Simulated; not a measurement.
```yaml
crystal:
  periodic: [false, false, false]
  atoms:
    - {symbol: B, position_ang: [-0.195951, 1.236344, -1.024757]}
    - {symbol: B, position_ang: [0.559273, -0.013347, -0.193235]}
    - {symbol: C, position_ang: [-0.165912, -0.924978, 0.853640]}
    - {symbol: F, position_ang: [1.859004, -0.262405, -0.406640]}
    - {symbol: H, position_ang: [-0.746014, 1.055724, -2.074706]}
    - {symbol: H, position_ang: [-0.273449, 2.345064, -0.575212]}
    - {symbol: H, position_ang: [-1.245896, -0.782046, 0.917834]}
    - {symbol: H, position_ang: [0.259051, -0.720714, 1.844367]}
    - {symbol: H, position_ang: [0.038292, -1.979942, 0.641611]}
basis:
  gaussian: {orbitals: aug-cc-pVTZ}
magnetization: {spin_polarized: true, initial_magnetization: 8}
hamiltonian: {xc: {name: PBE0}, dispersion: d3bj}
output: {forces: true}
```

```sh
$ dft run in.yaml --threads 2 --pin off --events-out ev --progress --plain --max-ram 4352MiB
```

Shortened log:

```
Functional definition: PBE0
1198 factors; their error is unknown
mean field evaluation 1: about -5122.0835 eV, gradient 7.0e1 eV
mean field evaluation 2: about -4990.5693 eV, gradient 1.6e2 eV
mean field evaluation 4: about -5122.7751 eV, gradient 5.1e1 eV
mean field evaluation 8: about -5154.1320 eV, gradient 1.3e0 eV
mean field evaluation 16: about -5154.2012 eV, gradient 2.1e-1 eV
mean field evaluation 32: about -5154.2609 eV, gradient 1.7e-5 eV
mean field -5154.26091471 eV, -189.4155949321 hartree, gradient 2.6e-7 eV, S^2 20.009017; 10 other end points of the search recorded, 0 dependent functions left out
reference -5154.26095812 eV, -189.4155965272 hartree; 19, 11 occupied and 280, 288 virtual orbitals, 1198 factors
Total energy: -5154.36729099 eV, -189.4195041881 hartree
Atom 0 at    -0.195951     1.236344    -1.024757 Å, force     1.173970    -1.177529     0.667144 eV/Å
Atom 1 at     0.559273    -0.013347    -0.193235 Å, force     0.393124     1.666070    -1.002731 eV/Å
Atom 2 at    -0.165912    -0.924978     0.853640 Å, force     1.178745    -6.038718    -7.838265 eV/Å
Atom 3 at     1.859004    -0.262405    -0.406640 Å, force     0.506133    -0.628675     0.309047 eV/Å
Atom 4 at    -0.746014     1.055724    -2.074706 Å, force    -1.445972     0.253710    -2.110979 eV/Å
Atom 5 at    -0.273449     2.345064    -0.575212 Å, force    -0.555768     2.350366     0.465542 eV/Å
Atom 6 at    -1.245896    -0.782046     0.917834 Å, force    -4.657011     2.412143     0.697823 eV/Å
Atom 7 at     0.259051    -0.720714     1.844367 Å, force     2.625240     1.779190     8.203722 eV/Å
Atom 8 at     0.038292    -1.979942     0.641611 Å, force     0.781540    -0.616556     0.608695 eV/Å
Dipole moment:     0.431945     0.624863    -1.063253 e Å
```

In this input the spin is set far too high for this molecule. The calculation finished and met its thresholds. The result belongs to that input, not to the molecule as meant.
